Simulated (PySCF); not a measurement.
B(H)3(PH3) anion (BH6P), SMILES B.P (of its parts, which are bonded in the computed structure), charge -1, multiplicity 2. Atoms are numbered in the order given.

```xyz
8

B     -1.3819     0.0318     0.0000
H     -1.7362     0.6182     1.0204
H     -1.7746    -1.1387     0.0000
H     -1.7362     0.6182    -1.0204
P      0.6143    -0.0729     0.0000
H      0.9140    -0.2134     1.5357
H      0.9140    -0.2134    -1.5357
H      1.1139     1.2635     0.0000
```
Charge -1, spin multiplicity 2.

Geometry optimised at B3LYP-D3(BJ)/def2-SVPD. The multiplicity is an assumed one; other spin states were not compared. The isomer is the one that the SMILES or the coordinates give; other isomers of the formula were not compared.

All values below come from PBE/def2-TZVPD (PySCF).

Mulliken values depend strongly on the basis, most of all with diffuse functions as here. ESP charges are fitted to the potential on shells at 1.4 to 2.0 van der Waals radii. Atomic charges (e):

| atom | meta-Löwdin | ESP fit | Mulliken spin |
|---|---|---|---|
| B1 | -0.65 | 0.28 | 0.03 |
| H2 | -0.03 | -0.28 | -0.01 |
| H3 | -0.03 | -0.25 | 0.02 |
| H4 | -0.03 | -0.28 | -0.01 |
| P5 | 0.07 | -0.06 | 0.46 |
| H6 | -0.15 | -0.21 | 0.25 |
| H7 | -0.15 | -0.21 | 0.25 |
| H8 | -0.04 | -0.01 | -0.01 |
